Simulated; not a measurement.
Trial structure: [ZrCl3(OH)]+ (intended: bonds Zr1–Cl2, Zr1–Cl3, Zr1–Cl4, Zr1–O5, O5–H6), every atom displaced at random, sigma 0.10 A.

```xyz
6

Zr     0.3077    -0.1790     0.0607
Cl     2.1806     1.0762    -0.7888
Cl     1.0596    -0.7919     1.7954
Cl     0.2243    -1.9107    -1.3083
O     -1.3573     0.7365     0.0018
H     -2.4149     1.0689     0.2391
```
Charge +1, spin multiplicity 2.

Where does a relaxation with PBE0/def2-TZVP with def2 ECPs, unrestricted take it?

After 11 energy evaluations the energy has fallen by 58.0 kcal/mol and the intended bonds are there. The end point (Cs): minimum.

Final geometry:
```xyz
6

Zr     0.1284    -0.2694    -0.1571
Cl     2.1558     1.0574    -0.2928
Cl     1.5010    -0.4912     1.8319
Cl    -0.0378    -2.0837    -1.5301
O     -1.4402     0.6851     0.0555
H     -2.3071     1.1019     0.0925
```

At the end point <S²> = 0.76. Spin–orbit coupling is left out, which matters for heavy atoms. The multiplicity was held at 2; other spin states were not compared, and one may lie lower. Bonds are judged by distance (1.2 times the sum of covalent radii, 1.32 for bridging hydrogen, 1.5 where pieces are held stiffly; atoms across a flat four-ring of two O, N, S or halogen bridges, and doubly bridged s-block atoms, are not joined).
